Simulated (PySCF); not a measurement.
Work out the structure from these simulated measurements.

Formula: C4H11NSi.

* 13C NMR: chemical shifts (computed TMS as zero) by class: 25.1 (2 C), 23.8 (1 C), 21.4 (1 C) ppm [GIAO PBE/pcSseg-1]
* XPS: Si2p3/2 106.4, C1s 289.8, C1s 290.3, C1s 290.3 (×2), N1s 404.5, Si1s 1846.3 eV [ΔSCF SCAN, pcX-2 on the ionised atom, pcseg-1 elsewhere, spin-free X2C, 2p3/2 from a spin–orbit splitting computed afterwards within the 2p shell]
* Dipole: 0.96 D [wB97X-D/def2-SVPD]
* Valence photoelectron: vertical ionisation energy: 9.38 eV [ΔSCF wB97X-D/def2-SVPD]
* 1H NMR: chemical shifts (computed TMS as zero) by class: 4.87 (2 H), 2.35 (2 H), 2.18 (1 H), 1.90 (2 H), 1.86 (1 H), 1.66 (1 H), -0.17 (2 H) ppm [GIAO PBE/pcSseg-1]
* Triplet: lowest triplet excitation (Tamm–Dancoff): 6.27 eV [TDA wB97X-D/def2-SVPD]
* Polarisability: 80.3 au [wB97X-D/def2-SVPD]
* Rotational structure: rotational constants A, B, C: 5.844, 1.762, 1.573 GHz [PBE0-D3(BJ)/def2-SVP]
* UV, strongest line: among the 10 lowest singlet transitions: S7 at 8.46 eV (147 nm, f = 0.089) [TDDFT wB97X-D/def2-SVPD]

Gas-phase values; electronic properties from PySCF, density fitting. Levels stand in brackets. One conformer (not necessarily the lowest) at the PBE0-D3(BJ)/def2-SVP geometry, without solvent, vibrations or thermal averaging. NMR values are class means; diastereotopic atoms form classes of their own.

Question: Propose a structure and show how it fits.

Answer: Numbering: `[NH2:1][SiH2:2][CH:3]1[CH2:4][CH2:5][CH2:6]1`. Its formula, C4H11NSi, gives 1 degree of unsaturation: 1 ring and 0 π bonds in the structure found. 4 carbons fall into 3 classes; from least to most shielded: four-membered-ring carbon [C4/C6] (25.1 ppm, 2 C), four-membered-ring carbon [C5] (23.8 ppm), ring sp3 carbon bound to silicon [C3] (21.4 ppm). Hydrogen classes from least to most shielded: 2 H on an SiH2 silicon, Si2 (4.87 ppm), 2 H on 2 four-membered-ring carbons, C4/C6 (2.35 ppm), 1 H on a four-membered-ring carbon, C5 (2.18 ppm), 2 H on 2 four-membered-ring carbons, C4/C6 (1.90 ppm, a mean of values up to 0.6 ppm apart in this geometry), 1 H on a four-membered-ring carbon, C5 (1.86 ppm), 1 H on an sp3 carbon bound to silicon, C3 (1.66 ppm), 2 H on a silicon-bound nitrogen, N1 (-0.17 ppm, a mean of values up to 0.6 ppm apart in this geometry). The core levels belong to: Si2p3/2 106.4 eV, SiH2 silicon [Si2]; C1s 289.8 eV, sp3 carbon bound to silicon [C3]; C1s 290.3 eV, four-membered-ring carbon [C5]; C1s 290.3 eV, four-membered-ring carbon [C4/C6]; N1s 404.5 eV, silicon-bound nitrogen [N1]; Si1s 1846.3 eV, SiH2 silicon [Si2]. One atom of each topological class was ionised and stands for its class. The first electron is taken from the HOMO, whose largest Löwdin shares are 0.47 on the silicon-bound nitrogen, 0.15 on the SiH2 silicon, 0.11 on an Si–H hydrogen and 0.09 on the sp3 carbon bound to silicon. The optimised geometry has point group C1 and is an asymmetric top. Structure: `N[SiH2]C1CCC1`. Computed isomers that give other values at the same levels: `CN1CCC[SiH2]1` (core binding energies: Si2p3/2 106.4, C1s 290.0, C1s 290.6, C1s 291.2, C1s 291.4, N1s 403.9, Si1s 1846.2 eV); `CN([SiH3])C1CC1` (rotational constant A: 4.450 GHz; this holds for the one conformer computed); `CN[C@@H]1CC[SiH2]1` (vertical ionisation energy: 8.38 eV). The assignments are read from this structure; whether some other isomer fits the data as well wasn't checked.

The values belong to the conformer `[NH2:1][SiH2:2][CH:3]1[CH2:4][CH2:5][CH2:6]1`: N1–Si2–C3–C4 -163°, H–N1–Si2–C3 161°, H–N1–Si2–C3 -60°.

Cost: 7 timed runs behind this (inputs of 17 atoms) needed 28 s to 2.8 min of wall time each (median 59 s), on one thread of AMD EPYC 9R45 or Intel Xeon at 2.5 GHz (where recorded). For example: PBE/pcSseg-1 NMR shielding, 28 s; PBE0-D3(BJ)/def2-SVP geometry optimisation (2 runs), 37 to 80 s each; TDDFT wB97X-D/def2-SVPD (2 runs), 2.5 to 2.8 min each. The times give a sense of scale, and aren't a controlled comparison. Some hosts were shared, so the times are rough.
